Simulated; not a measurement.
The gradient vanishes at this geometry of C3H4O (point group C1).

```xyz
8

C      1.2755     0.2542     0.4798
C     -0.8546     0.3624     0.1206
O     -0.8552    -0.8600     0.7896
C      0.3424    -0.6498    -0.0144
H      1.9674     0.4833    -0.3632
H     -1.3941     0.4265    -0.8341
H     -0.8194     1.2610     0.7403
H      0.3381    -1.2775    -0.9184
```
Charge 0, spin multiplicity 1.

Question: Minimum or saddle, according to PBE-D3(BJ)/def2-TZVP, restricted as run?

Answer: Minimum. Modes (cm⁻¹): 98, 511, 632, 698, 800, 922, 965, 1028, 1058, 1091, 1188, 1213 (the lowest ones). The finite-difference Hessian keeps the D3 coordination weights fixed. Another start of this set ends 411.2 kJ/mol lower at this level (CC=C=O; Cs). The multiplicity was held at 1; other spin states were not compared, and one may lie lower.
